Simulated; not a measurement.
Ideal-gas functions of F2H4SiSn, SMILES `[F][SnH]([F])[SiH3]` at 600 K and 1 bar, from a frequency run at PBE0-D4/def2-TZVP.

Molar mass 188.82 g/mol, point group Cs (symmetry number 1), electronic degeneracy 1, moments of inertia 121.17, 246.693, 301.715 u Å². Harmonic wavenumbers (cm⁻¹, unscaled): 59, 92, 118, 177, 309, 471, 482, 570, 578, 621, 625, 843, 930, 933, 1956, 2236, 2256, 2266.

Use S(trans) = R[1.5 ln M + 2.5 ln T − 1.1517]; rotational temperatures θ = 24.2544 K / I; S(rot) = R[ln(√π/σ · √(T³/θAθBθC)) + 1.5]; for each mode x = 1.438777 ν̃/T, S = R[x/(eˣ − 1) − ln(1 − e⁻ˣ)] and H = RT x/(eˣ − 1); 1 cm⁻¹ = 0.0119627 kJ/mol; R = 8.31446 J/(mol·K).

By hand: the entropy, in J/(mol·K).

Translation 188.8. Rotation: θ = 0.2002, 0.0983, 0.0804 K, giving 123.8. Vibration, mode by mode: 24.58, 20.90, 18.84, 15.50, 10.99, 7.73, 7.56, 6.33, 6.24, 5.73, 5.69, 3.75, 3.18, 3.16, 0.44, 0.25, 0.24, 0.23, in all 141.3. Electronic 0.0. Sum 453.9 J/(mol·K).

By hand: H − E and G − E in kJ/mol, counted from the electronic energy.

Zero-point energy ½ × 15522 × 0.0119627 = 92.8; thermal vibration 39.9; translation, rotation and pV give 4 RT = 20.0. H − E = 152.7 kJ/mol, and G − E = 152.7 − 600 × 453.9/1000 = -119.6 kJ/mol.

Vibration gives 31 % of the entropy, 64.3 J/(mol·K) of it from the modes under 150 cm⁻¹: soft modes count most, and the harmonic formula is weakest for them.

Wall times of runs on this molecule (8 atoms): PBE0-D4/def2-TZVP relaxation, 14 s; PBE0-D4/def2-TZVP vibrational analysis, 83 s. They ran on 4 threads of Intel Xeon Platinum 8175M. The hosts were shared with other jobs. The program was a development build.
